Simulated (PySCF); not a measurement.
ClRb, charge +1, doublet, geometry from GFN2-xTB (such geometries of metal compounds can be far from the true shape) (a state made from the parent by changing its charge; the spin is typed, not shown lowest) (core potentials on Rb).

Here is a job for PySCF.
```python
from pyscf import gto, scf, dft, solvent

mol = gto.Mole()
mol.atom = '''
    Rb   -0.00000000   -0.00000000   -1.02590234
    Cl    0.00000000    0.00000000    2.23284627
'''
mol.basis = 'def2-tzvp'
mol.ecp = {'Rb': 'def2-tzvp'}
mol.charge = 1
mol.spin = 1
mol.verbose = 3
mol.build()

mf = dft.UKS(mol)
mf.xc = 'pbe0'
mf = mf.PCM()
mf.with_solvent.method = 'SS(V)PE'
mf.with_solvent.eps = 19.264
mf.kernel()
mf.analyze()
```

Q: What does this run give for the total energy, <S^2>, HOMO energy, number of basis functions, nuclear repulsion energy?

A: 
The total energy comes out as -483.997795 Ha. The <S^2> is 0.754 and the HOMO energy is -10.52 eV. The number of basis functions is 70. The nuclear repulsion energy is 24.8452 Eh.

These values belong to the state on which the SCF converged, which isn't shown to be the lowest.
